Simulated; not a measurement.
The californium ion Cf91+, configuration [He] 2s2 2p3.

All-electron calculation, scalar-relativistic Kohn-Sham, PBEsol, spin-polarised, spherical densities, finite nucleus; open shells are filled with parallel spins first (spin-orbit coupling, left out, can overturn this in heavy ions); Fermi nuclear charge, rms radius 5.84 fm (estimated from 0.836 A^(1/3) + 0.57 fm). Program: a radial shooting solver on a logarithmic mesh with Libxc functionals.

Energy parts (hartree):
total: -17582.9793
kinetic: 23444.4014
electron-nucleus: -41526.8822
Hartree: 647.0009
exchange-correlation: -147.4994

Orbitals (lengths in bohr, moments of r in powers of bohr; r(90%) holds 90 % of the orbital's charge):
| orbital | occ. | eigenvalue (hartree) | <1/r> | r(90%) |
|---|---|---|---|---|
| 1s up | 1 | -5405.852 | 138.1 | 0.0231 |
| 1s down | 1 | -5403.036 | 138.2 | 0.0231 |
| 2s up | 1 | -1341.370 | 33.46 | 0.0794 |
| 2s down | 1 | -1336.306 | 33.39 | 0.0795 |
| 2p up | 3 | -1164.452 | 26.94 | 0.0779 |
| 2p down | 0 | -1158.824 | 26.89 | 0.0781 |
| 3s up | 0 | -558.3427 | 13.46 | 0.178 |
| 3s down | 0 | -556.8237 | 13.43 | 0.178 |
| 3p up | 0 | -506.7334 | 11.61 | 0.184 |
| 3p down | 0 | -505.1434 | 11.59 | 0.184 |
| 3d up | 0 | -478.5718 | 10.75 | 0.166 |
| 3d down | 0 | -476.7053 | 10.71 | 0.166 |

The highest occupied level is 2p up at -31686 eV. The spin density at the nucleus is -2119 e/bohr^3 (1s -4975, 2s 2857).

The calculation behind this took 0.08 s (wall time) on one thread (processor not recorded).
